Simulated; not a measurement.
Results of a calculation; reference values are marked as such.
Q: The mean radii <r> (bohr) of the occupied orbitals of an atom or ion are listed with their occupations. Level of theory: scalar-relativistic Kohn-Sham, PBEsol, spin-polarised, spherical densities, finite nucleus; Fermi nuclear charge, rms radius of each element as measured or else 0.836 A^(1/3) + 0.57 fm (a radial shooting solver on a logarithmic mesh with Libxc functionals).

| orbital | occ. | <r> |
|---|---|---|
| 1s up | 1 | 0.01016 |
| 1s down | 1 | 0.01016 |
| 2s up | 1 | 0.04263 |
| 2s down | 1 | 0.04263 |
| 2p up | 3 | 0.04256 |
| 2p down | 3 | 0.04256 |
| 3s up | 1 | 0.1111 |
| 3s down | 1 | 0.1111 |
| 3p up | 3 | 0.1202 |
| 3p down | 3 | 0.1202 |
| 3d up | 5 | 0.1107 |
| 3d down | 5 | 0.1107 |
| 4s up | 1 | 0.2371 |
| 4s down | 1 | 0.2371 |
| 4p up | 3 | 0.2648 |
| 4p down | 3 | 0.2648 |
| 4d up | 5 | 0.2734 |
| 4d down | 5 | 0.2734 |
| 4f up | 7 | 0.2601 |
| 4f down | 7 | 0.2601 |
| 5s up | 1 | 0.4698 |
| 5s down | 1 | 0.4698 |
| 5p up | 3 | 0.5418 |
| 5p down | 3 | 0.5418 |
| 5d up | 5 | 0.6137 |
| 5d down | 5 | 0.6137 |
| 6s up | 1 | 0.9751 |
| 6s down | 1 | 0.9740 |
| 5f up | 7 | 0.7525 |
| 5f down | 7 | 0.7516 |
| 6p up | 3 | 1.231 |
| 6p down | 3 | 1.227 |
| 7s up | 1 | 2.628 |
| 6d up | 5 | 1.941 |
| 6d down | 4 | 1.939 |

Name the element and its charge. Open shells, if any, are filled with parallel spins first.

A: Z = 110, darmstadtium, charge 0: Ds in [Rn] 5f14 6d9 7s1. The 1s radius gives Z: for a bare nucleus <r> = (2 gamma + 1)/(2Z) with gamma = sqrt(1 - (Z/c)^2), 0.009967 bohr for Z = 110, and screening makes it slightly larger (0.01016 here). The occupations add up to 110, and the charge is Z minus that.

Cost: the run behind this needed 0.43 s on one thread (processor not recorded).
